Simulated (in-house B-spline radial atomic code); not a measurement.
**Binding energies in Sg⁺**

NIST's tabulated ground configuration is [Rn] 5f14 6d3 7s2; each binding energy is the energy of the ion with one electron taken from that subshell, relaxed, less that of the parent. All numbers are computed (Dirac-Hartree-Fock, average of configuration; Fermi nucleus of rms radius 5.96664 fm) with a B-spline radial code for spherical atoms, not measured. Energies include first-order Breit, QED and recoil terms.

```json
{"subshell": "1s", "X-ray name": "K", "binding energy (eV)": "164752", "-ε (eV)": "166104.3", "relaxation (eV)": "123.3"}
{"subshell": "2p1/2", "X-ray name": "L2", "binding energy (eV)": "31802.7", "-ε (eV)": "32076.5", "relaxation (eV)": "81.6"}
{"subshell": "2p3/2", "X-ray name": "L3", "binding energy (eV)": "23933.5", "-ε (eV)": "24099.5", "relaxation (eV)": "71.7"}
{"subshell": "3s", "X-ray name": "M1", "binding energy (eV)": "8744.5", "-ε (eV)": "8829.5", "relaxation (eV)": "44.1"}
{"subshell": "3p1/2", "X-ray name": "M2", "binding energy (eV)": "8268.1", "-ε (eV)": "8355.8", "relaxation (eV)": "46.2"}
{"subshell": "3p3/2", "X-ray name": "M3", "binding energy (eV)": "6376.1", "-ε (eV)": "6436.6", "relaxation (eV)": "40.7"}
{"subshell": "4s", "X-ray name": "N1", "binding energy (eV)": "2461.5", "-ε (eV)": "2495.4", "relaxation (eV)": "23.1"}
{"subshell": "4p1/2", "X-ray name": "N2", "binding energy (eV)": "2235.9", "-ε (eV)": "2269.9", "relaxation (eV)": "23.5"}
{"subshell": "4p3/2", "X-ray name": "N3", "binding energy (eV)": "1705.1", "-ε (eV)": "1730.0", "relaxation (eV)": "20.6"}
{"subshell": "4f5/2", "X-ray name": "N6", "binding energy (eV)": "804", "-ε (eV)": "825.9", "relaxation (eV)": "21.9"}
{"subshell": "4f7/2", "X-ray name": "N7", "binding energy (eV)": "778.7", "-ε (eV)": "799.7", "relaxation (eV)": "21.4"}
{"subshell": "5s", "X-ray name": "O1", "binding energy (eV)": "618.3", "-ε (eV)": "632.1", "relaxation (eV)": "11.0"}
{"subshell": "5p1/2", "X-ray name": "O2", "binding energy (eV)": "520.4", "-ε (eV)": "533.6", "relaxation (eV)": "10.7"}
{"subshell": "5p3/2", "X-ray name": "O3", "binding energy (eV)": "378.3", "-ε (eV)": "388.1", "relaxation (eV)": "8.9"}
{"subshell": "6s", "X-ray name": "P1", "binding energy (eV)": "111", "-ε (eV)": "114.9", "relaxation (eV)": "3.4"}
{"subshell": "6p1/2", "X-ray name": "P2", "binding energy (eV)": "76.81", "-ε (eV)": "80.29", "relaxation (eV)": "3.04"}
{"subshell": "6p3/2", "X-ray name": "P3", "binding energy (eV)": "50.53", "-ε (eV)": "52.66", "relaxation (eV)": "2.05"}
{"subshell": "5f5/2", "X-ray name": "-", "binding energy (eV)": "46.88", "-ε (eV)": "52.49", "relaxation (eV)": "5.83"}
{"subshell": "5f7/2", "X-ray name": "-", "binding energy (eV)": "43.27", "-ε (eV)": "48.56", "relaxation (eV)": "5.58"}
{"subshell": "7s", "X-ray name": "-", "binding energy (eV)": "15.84", "-ε (eV)": "16.24", "relaxation (eV)": "0.34"}
{"subshell": "6d", "X-ray name": "-", "binding energy (eV)": "15.36", "-ε (eV)": "16.21", "relaxation (eV)": "0.88"}
```

Relaxation = -ε minus the binding energy without Breit, QED and recoil terms.

Emission lines follow as differences of binding energies, with λ = 12398.42 eV·Å / E:

```tsv
line	holes	energy (eV)	wavelength (Å)
K-L3	1s → 2p3/2	140818.7	0.088045
K-L2	1s → 2p1/2	132949.5	0.093257
K-M3	1s → 3p3/2	158376.1	0.078285
L3-M1	2p3/2 → 3s	15189.0	0.81628
```

**Question.** What screening constant σ does Moseley's law, E = (3/4)·13.6057 eV·(Z - σ)², need for K-L3?

**Answer.** σ = -11.47.

Moseley's non-relativistic formula needs a falling, then negative, screening constant for heavy elements, because relativity binds the 1s electron more strongly than the formula allows.

**Question.** What does it cost to remove both a 5f5/2 and a 6p3/2 electron?

**Answer.** 111.74 eV, which is 14.33 eV more than the two single binding energies together.

**Question.** What does it cost to remove both a 2p3/2 and a 5f7/2 electron?

**Answer.** 23997 eV, which is 20.01 eV more than the two single binding energies together.

Time and hardware: 41 timed runs behind this took 2.1 to 3 s of wall time each (median 2.4 s), on one thread (processor not recorded).
